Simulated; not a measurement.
Results of a calculation; reference values are marked as such.
The ytterbium ion Yb4+, 66 electrons, occupied as [Xe] 4f11 5d1 (not the ground configuration). Code: a radial shooting solver on a logarithmic mesh with Libxc functionals. Model: scalar-relativistic Kohn-Sham, r2SCAN, spin-polarised, spherical densities, finite nucleus; open shells are filled with parallel spins first (spin-orbit coupling, left out, can overturn this in heavy ions); meta-GGA in the generalised Kohn-Sham scheme; Fermi nuclear charge, rms radius 5.3108 fm.

Unscreened Slater integrals over Kohn-Sham orbitals (hartree). They are taken over the spin-up orbitals. Empty in this configuration: 6s.

F0(5d,5d): 0.51476
F2(5d,5d): 0.27338
F4(5d,5d): 0.18278
F0(5d,4f): 0.65266
F2(5d,4f): 0.16594
F4(5d,4f): 0.080660
G1(5d,4f): 0.067527
G3(5d,4f): 0.058843
G5(5d,4f): 0.045890
F0(5d,5p): 0.57952
F2(5d,5p): 0.29121
G1(5d,5p): 0.34888
G3(5d,5p): 0.21718
F0(5d,5s): 0.60202
G2(5d,5s): 0.22953
F0(5d,6s): 0.39496
G2(5d,6s): 0.098739
F0(4f,4f): 1.3806
F2(4f,4f): 0.66561
F4(4f,4f): 0.41955
F6(4f,4f): 0.30240
F0(4f,5p): 0.83175
F2(4f,5p): 0.27458
G2(4f,5p): 0.12578
G4(4f,5p): 0.10079
F0(4f,5s): 0.92617
G3(4f,5s): 0.15235
F0(4f,6s): 0.45003
G3(4f,6s): 0.019324
F0(5p,5p): 0.68583
F2(5p,5p): 0.37195
F0(5p,5s): 0.72872
G1(5p,5s): 0.49035
F0(5p,6s): 0.41776
G1(5p,6s): 0.039291
F0(5s,5s): 0.78378
F0(5s,6s): 0.42597
G0(5s,6s): 0.023405
F0(6s,6s): 0.34418

Derived for the open shells (J is the average intra-shell exchange parameter used in DFT+U). 4f: F4/F2 = 0.630, F6/F2 = 0.454, J = (286 F2 + 195 F4 + 250 F6)/6435 = 0.05404 hartree. 5d: Racah B = F2/49 - 5 F4/441 = 0.003507 hartree, C = 35 F4/441 = 0.01451 hartree, C/B = 4.14, F4/F2 = 0.669, J = (F2 + F4)/14 = 0.03258 hartree.

The calculation behind this took 0.24 s on one thread (processor not recorded).
